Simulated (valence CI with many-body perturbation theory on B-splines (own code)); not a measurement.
Results of a calculation; reference values are marked as such.
# Sg LVIII: magnetic and hyperfine properties of the levels

Level of theory: configuration interaction combined with many-body perturbation theory (CI+MBPT): three valence electrons over a frozen Dirac-Fock core [Kr] 4d10, a basis of 8 s, 8 p, 9 d, 9 f, 6 g, 3 h, 2 i functions for each j, with the one-electron correlation potential Σ1 (screened to all orders), the two-electron term Σ2, the three-electron term Σ3, Breit, model QED; selected single and double excitations, second order for the rest (own B-spline code, finite nucleus).

No measured spectrum was set against this ion. As an estimate, large intervals hold to a few tenths of a per cent, small ones and those within an open d or f shell to about a per cent. Core correlation moves these levels by up to 10000 cm⁻¹, and in measured spectra 5 to 20 % of such shifts remained as error; rates that hang on mixing are uncertain with them. Only levels of the ground parity were solved; by the run's estimate the other parity begins above the list, which can be wrong where configurations are misplaced. The start configuration was taken from a lighter ion of the sequence.

A/g_I is the dipole constant over the nuclear g factor μ/I (μ in nuclear magnetons, uniformly magnetised nucleus), B/Q the quadrupole constant per barn. Both hold the static response of the core; the bare values leave it out. Large factors of s and p1/2 electrons are usually good to 5 to 10 %; those of open d and f shells near neutrality can be off by tens of per cent, and small factors of p3/2, d and f electrons come from cancelling terms and can be off by a factor of two or in sign, in half-filled shells by more. B is blank for J = 1/2, where it vanishes, and for nearly pure S terms. Energies count from the lowest level.

Levels are named by their leading jj configuration (3d3/2^4 stands for four electrons in 3d with j = 3/2), which in mixed levels can hold well under half, so a name can repeat and another be missing. Letters in brackets count levels of one name in rising energy.

```
                     Level  E (cm⁻¹)      g  A/g_I (MHz)  A/g_I bare  B/Q (MHz/b)  B/Q bare
           (4f5/2^3) J=9/2         0  0.818        23600       23300         2160      1980
           (4f5/2^3) J=3/2     74649  0.809        23800       23400        -1130     -1020
           (4f5/2^3) J=5/2    123630  0.810        23700       23300         1430      1310
(4f5/2^2 4f7/2) J=11/2 [a]    248360  0.975        17600       17900         7850      6970
 (4f5/2^2 4f7/2) J=9/2 [a]    286100  0.987        17700       18100        -7460     -6800
    (4f5/2^2 4f7/2) J=13/2    314120  0.991        17400       17900        27500     24800
 (4f5/2^2 4f7/2) J=5/2 [a]    315560  0.998        16500       16900       -15800    -14300
 (4f5/2^2 4f7/2) J=3/2 [a]    318420  1.242         8050        9650        -9340     -8650
 (4f5/2^2 4f7/2) J=7/2 [a]    318990  0.981        17800       18200       -18100    -16400
    (4f5/2^2 4f7/2) J=15/2    348150  1.006        17100       17700        46700     42000
 (4f5/2^2 4f7/2) J=7/2 [b]    354320  1.062        14000       14600         7770      6810
 (4f5/2^2 4f7/2) J=5/2 [b]    374610  1.076        14300       15100        18000     16400
     (4f5/2^2 4f7/2) J=1/2    374880  0.218        50600       48200                       
 (4f5/2^2 4f7/2) J=3/2 [b]    375810  1.034        16200       17000         5980      5550
(4f5/2^2 4f7/2) J=11/2 [b]    377890  1.029        15800       16400        18100     16000
 (4f5/2^2 4f7/2) J=9/2 [b]    407540  1.052        14800       15500        20600     18400
 (4f5/2^2 4f7/2) J=7/2 [c]    521910  1.196        10000       11500        42600     38400
(4f5/2 4f7/2^2) J=13/2 [a]    525790  1.053        14200       14800        17100     15200
 (4f5/2 4f7/2^2) J=9/2 [a]    565280  1.067        14500       15300       -11800    -10500
    (4f5/2 4f7/2^2) J=15/2    575110  1.072        14000       14700        32600     29200
(4f5/2 4f7/2^2) J=11/2 [a]    576690  1.095        12600       13400         2680      2110
 (4f5/2 4f7/2^2) J=7/2 [a]    579160  1.069        13700       14300       -17200    -15600
 (4f5/2 4f7/2^2) J=3/2 [a]    589710  1.289         4280        5770        -3200     -2760
 (4f5/2 4f7/2^2) J=5/2 [a]    612430  1.165        10200       11400       -19200    -17400
 (4f5/2 4f7/2^2) J=9/2 [b]    613720  1.106        11800       12600        11600     10300
     (4f5/2 4f7/2^2) J=1/2    631460  0.425        40000       38100                       
(4f5/2 4f7/2^2) J=11/2 [b]    632590  1.076        14200       15000         5790      5170
(4f5/2 4f7/2^2) J=13/2 [b]    637360  1.046        15100       15800        23100     21000
    (4f5/2 4f7/2^2) J=17/2    645940  1.050        14700       15400        61100     55100
 (4f5/2 4f7/2^2) J=3/2 [b]    653230  0.997        17000       17400        15600     14000
 (4f5/2 4f7/2^2) J=5/2 [b]    666230  0.967        18900       19400        -1390     -1070
 (4f5/2 4f7/2^2) J=7/2 [b]    684790  1.190         7040        7930        41300     37200
 (4f5/2 4f7/2^2) J=9/2 [c]    711260  1.059        15100       15900        10700      9830
 (4f5/2 4f7/2^2) J=7/2 [c]    737940  1.040        16300       17200        12100     10900
          (4f7/2^3) J=15/2    821560  1.102        11800       12500        26500     23800
 (4f5/2 4f7/2^2) J=5/2 [c]    823720  0.974        19500       20100        37800     34100
           (4f7/2^3) J=9/2    856330  1.119        11600       12400       -12400    -11100
          (4f7/2^3) J=11/2    882260  1.121        11500       12400         4740      4280
           (4f7/2^3) J=3/2    886980  1.107        11700       12400       -18800    -16800
           (4f7/2^3) J=5/2    973130  1.030        13900       14200        33400     29900
```

Run time: the run behind this needed 1.7 min of wall time on one thread of Arm Neoverse V1. The host was shared, so the time is rough.
